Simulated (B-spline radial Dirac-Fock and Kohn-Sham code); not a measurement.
## Magnetic form factor of the 4d shell of Rf⁵⁹⁺

System: the Rf⁵⁹⁺ ion, configuration [Kr] 4d9 (predicted ground configuration).

The run's input, task.json:

```json
{"items": [{
  "Z": 104,
  "q": 59,
  "cfg": [[1, 0, 2], [2, 0, 2], [2, 1, 6], [3, 0, 2], [3, 1, 6], [3, 2, 10], [4, 0, 2], [4, 1, 6], [4, 2, 9]],
  "A": 267,
  "rrms": 5.9532,
  "do": ["scatter"],
  "s": [0.0, 0.07, 0.09, 0.1, 0.12, 0.14, 0.17, 0.2, 0.23, 0.27, 0.32, 0.38, 0.45, 0.54, 0.63, 0.75, 0.89, 1.05, 1.24, 1.46, 1.73, 2.04, 2.42],
  "pz": [0, 0.1, 0.14, 0.2, 0.27, 0.39, 0.54, 0.76, 1.1, 1.5, 2.1, 2.9, 4.1, 5.7, 8.0, 11.0, 16.0, 22.0, 31.0, 43.0, 61.0],
  "hv_scatter": [1000, 8047.8, 17479.3, 20000, 50000, 100000, 200000, 1000000]
}]}
```

Command: `python xray_run.py task.json out`

Level of theory: relativistic Hartree-Fock (Dirac-Fock) wave functions, averaged over the configuration; a radial atomic solver. ⟨j_K⟩ is the integral of the 4d radial density with the spherical Bessel function j_K(4πsr), s = sin θ/λ.

```
s (Å⁻¹)    ⟨j0⟩    ⟨j2⟩    ⟨j4⟩
      0  1.0000  0.0000  0.0000
   0.07  0.9971  0.0012  0.0000
   0.09  0.9952  0.0019  0.0000
    0.1  0.9941  0.0024  0.0000
   0.12  0.9915  0.0034  0.0000
   0.14  0.9884  0.0046  0.0000
   0.17  0.9829  0.0068  0.0000
    0.2  0.9765  0.0094  0.0000
   0.23  0.9690  0.0123  0.0001
   0.27  0.9574  0.0169  0.0001
   0.32  0.9407  0.0235  0.0002
   0.38  0.9173  0.0326  0.0004
   0.45  0.8857  0.0447  0.0008
   0.54  0.8391  0.0622  0.0015
   0.63  0.7869  0.0815  0.0027
   0.75  0.7103  0.1086  0.0052
   0.89  0.6148  0.1404  0.0097
   1.05  0.5032  0.1741  0.0171
   1.24  0.3755  0.2066  0.0292
   1.46  0.2449  0.2298  0.0470
```

Radial moments of the shell: ⟨r²⟩ = 0.08072, ⟨r⁴⟩ = 0.009534, ⟨r⁶⟩ = 0.001476 in powers of bohr.

Values without a named source are computed, but for edge energies of neutral atoms, which are taken from tables.
